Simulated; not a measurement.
A set of 12 reactions (redistribution), with CCSD(T)/CBS values in kJ/mol:

| reaction | ΔE |
| --- | --- |
| `CCB(N)F` + `[CH3][Mg][NH2]` → `CCB(C)N` + `[NH2][Mg][F]` | -55.0 |
| `[CH3][SnH]([CH3])[Cl]` + `CB[SiH2][SiH2][AlH2]` → `[CH3][SnH]([CH3])[AlH2]` + `CB[SiH2][SiH2]Cl` | -5.1 |
| `[SiH3][B](Cl)[GaH2]` + `CO[SiH](S)Cl` → `S[SiH](Cl)[O][GaH2]` + `CB([SiH3])Cl` | -214.2 |
| `[SiH3][B](Cl)[GaH2]` + `CC([SiH3])[SiH3]` → `CB([SiH3])Cl` + `[SiH3][CH]([SiH3])[GaH2]` | -95.0 |
| `N=[C]([SeH])[InH2]` + `C=C(F)C[SiH3]` → `C=C(F)[CH2][InH2]` + `N=C([SiH3])[SeH]` | 1.0 |
| `N[SiH2]B(N)O` + `C[SiH](N)N` → `C[SiH](N)[SiH2]N` + `NB(N)O` | -18.3 |
| `[F][Hf]([SH])([SH])[SH]` + `CB(Cl)OC(C)=O` → `[SH][Hf]([SH])([SH])[Cl]` + `CB(F)OC(C)=O` | -44.4 |
| `CBCCCl` + `BN[SiH2]C` → `CBN[SiH2]C` + `BCCCl` | 7.9 |
| `[SiH3][B](Cl)[GaH2]` + `BN` → `[SiH3]BCl` + `B[NH][GaH2]` | -52.0 |
| `[SiH3][B](Cl)[GaH2]` + `O[SiH2][GeH2][F]` → `[F][GeH2][SiH2][SiH3]` + `O[B](Cl)[GaH2]` | -85.8 |
| `Cl[SiH2]CBr` + `CC1=CC(C)=[O+][B-](O)(Cl)O1` → `O[SiH2]CBr` + `CC1=CC(C)=[O+][B-](Cl)(Cl)O1` | 16.7 |
| `BB(N)S[SiH3]` + `OBC[SiH3]` → `BB(N)[SiH3]` + `OBCS[SiH3]` | 133.8 |

Computed with an electronic-structure code on PBE0-D4/def2-TZVP structures; ΔE is electronic, products minus reactants. CCSD(T)/CBS adds triple-zeta CCSD(T) − MP2 to the extrapolated MP2 energy (def2 sets, frozen cores). This one scheme is used for every species. Functionals use def2-TZVPP. B3LYP here is the variant with VWN-RPA as its local correlation; programs differ in this. def2 core potentials past Kr. For Br, Ga, Ge, Hf, In, Mg, Se, Sn outer-core shells are correlated without core-valence functions, which leaves a few kJ/mol of doubt a bond. Scalar relativity is left out up to krypton. Each species was taken in one conformer, which may not be the lowest. Close contacts that the SMILES don't draw, and that count in the energies: S···B 2.23 Å in `BB(N)S[SiH3]`.

(1) Give the mean, mean absolute and largest difference (level minus CCSD(T)/CBS, kJ/mol) for: PBE0-D4, B3LYP-D4, ωB97M-V, PBE, PBE0, HF/def2-TZVPP, MP2/def2-TZVPP, SCS-MP2/def2-TZVPP, HF/def2-QZVPP, MP2/def2-QZVPP, SCS-MP2/def2-QZVPP, HF/CBS(def2), MP2/CBS(def2), CCSD/CBS(def2). (Best estimate.)

The largest T1 diagnostic in the set is 0.016, for `[F][Hf]([SH])([SH])[SH]` (customary mark 0.02).

CCSD(T)/CBS is a level of theory with its own doubt, and the functionals carry their triple-zeta basis error, so these figures describe this set and don't rank the functionals.

## Answers

(1) The program gave:
```tsv
level	mean	mean absolute	largest
PBE0-D4	2.1	5.2	11.8
B3LYP-D4	0.4	3.0	-7.1
ωB97M-V	1.2	2.4	5.3
PBE	4.7	7.2	15.3
PBE0	2.3	5.2	-11.7
HF/def2-TZVPP	-5.6	9.0	-32.0
MP2/def2-TZVPP	-2.6	5.8	16.0
SCS-MP2/def2-TZVPP	-2.7	3.7	-12.1
HF/def2-QZVPP	-5.9	8.4	-32.4
MP2/def2-QZVPP	-2.5	5.5	16.1
SCS-MP2/def2-QZVPP	-2.7	3.8	-10.3
HF/CBS(def2)	-5.9	8.4	-32.5
MP2/CBS(def2)	-2.2	5.3	16.4
CCSD/CBS(def2)	-0.9	1.3	-6.2
```

Wall-clock times of runs on species here (5 to 18 atoms): PBE0-D4/def2-TZVPP single point (44 runs), 0.65 to 12 s each on 2 to 5 threads, plus one NVIDIA H100 GPU for 5 of the runs; wB97M-V/def2-TZVPP single point (44 runs), 2.2 to 22 s each on 2 to 5 threads, plus one NVIDIA H100 GPU for 5 of the runs; MP2/def2-QZVPP single point (41 runs), 3.2 to 60 s each on 2 to 5 threads, plus one NVIDIA H100 GPU for 6 of the runs; PBE0-D4/def2-TZVP vibrational analysis (33 runs), 9 s to 7.9 min each on 2 to 4 threads, plus one NVIDIA H100 GPU for one of the runs. They ran on various AMD EPYC, Arm Neoverse and Intel Xeon processors (where recorded). Some hosts and some GPUs were shared, so the times are rough. The program was a development build.
